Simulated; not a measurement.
Reactions of `O[SiH]([SiH3])P`.

Calculated with an electronic-structure code (gas phase, PBE0-D4/def2-TZVP geometries, no zero-point term in ΔE). CBS: MP2 limit from def2 TZ/QZ plus the TZ coupled-cluster correction, frozen cores. This one scheme is used for every species. For Se outer-core shells are correlated without core-valence functions, which leaves a few kJ/mol of doubt a bond. Scalar relativity is left out up to krypton. Each species was taken in one conformer, which may not be the lowest.

Problem. Order these by ΔE at CCSD(T)/CBS, lowest first. (Best estimate.)
A. `O[SiH]([SiH3])P` + `BO` → `BO[SiH](O)[SiH3]` + PH₃
B. `O[SiH]([SiH3])P` + `CNC` → `CN(C)P` + `O[SiH2][SiH3]`
C. `O[SiH]([SiH3])P` + H₂Se → `O[SiH]([SiH3])[SeH]` + PH₃
D. `O[SiH]([SiH3])P` + `N=CF` → `F/C=N/P` + `O[SiH2][SiH3]`

Solution. A (-0.79 eV), C (-0.51 eV), B (+0.46 eV), D (+0.61 eV).

Largest T1 diagnostic: 0.014, for `F/C=N/P`.

Wall times of runs on species here: PBE0-D4/def2-TZVP vibrational analysis (8 runs), 4.5 s to 1.8 min each. They ran on 2 to 4 threads of various AMD EPYC, Arm Neoverse and Intel Xeon processors (where recorded). Some shared hosts; development build.
